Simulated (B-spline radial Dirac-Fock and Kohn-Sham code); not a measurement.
# Scattering functions of S²⁺

System: sulfur as S²⁺ in the configuration [Ne] 3s2 3p2, inside a Watson sphere of charge -2 and radius 2.2 Å (a model of the Madelung potential; inside it an electron's potential energy is raised by 13.1 eV).

The run's input, task.json:

```json
{"items": [{
  "Z": 16,
  "q": 2,
  "cfg": [[1, 0, 2], [2, 0, 2], [2, 1, 6], [3, 0, 2], [3, 1, 2]],
  "A": 32,
  "rrms": 3.2611,
  "watson": [-2, 2.2],
  "do": ["scatter"],
  "s": [0.0, 0.05, 0.1, 0.15, 0.2, 0.25, 0.3, 0.35, 0.4, 0.45, 0.5, 0.6, 0.7, 0.8, 0.9, 1.0, 1.1, 1.2, 1.4, 1.6, 1.8, 2.0, 2.5, 3.0, 3.5, 4.0, 5.0, 6.0],
  "pz": [0, 0.1, 0.14, 0.2, 0.28, 0.39, 0.55, 0.78, 1.1, 1.5, 2.2, 3.0, 4.3, 6.0, 8.5, 12.0, 17.0, 24.0, 33.0, 47.0, 66.0],
  "hv_scatter": [1000, 2000, 10000, 30000, 50000, 100000, 200000, 1000000]
}]}
```

Command: `python xray_run.py task.json out`

Method: configuration-average Dirac-Fock orbitals. Computed with a radial finite-basis atomic code. f₀ is the Fourier transform of the spherical electron density, S the Waller-Hartree incoherent function, and s = sin θ/λ.

```tsv
s (Å⁻¹)	f₀	S
0	14.000	0.000
0.05	13.728	0.373
0.1	12.992	1.317
0.15	11.986	2.459
0.2	10.921	3.508
0.25	9.946	4.356
0.3	9.126	5.025
0.35	8.460	5.579
0.4	7.914	6.071
0.45	7.447	6.534
0.5	7.026	6.982
0.6	6.241	7.839
0.7	5.488	8.628
0.8	4.775	9.333
0.9	4.126	9.946
1	3.560	10.466
1.1	3.084	10.900
1.2	2.693	11.257
1.4	2.128	11.790
1.6	1.776	12.157
1.8	1.555	12.426
2	1.410	12.638
2.5	1.183	13.045
3	1.010	13.345
3.5	0.851	13.561
4	0.706	13.711
5	0.474	13.876
6	0.317	13.947
```

f₀ starts at the number of electrons, 14, and has fallen to half at s ≈ 0.50 Å⁻¹. The sum of ⟨r²⟩ over the electrons is 15.16 bohr².
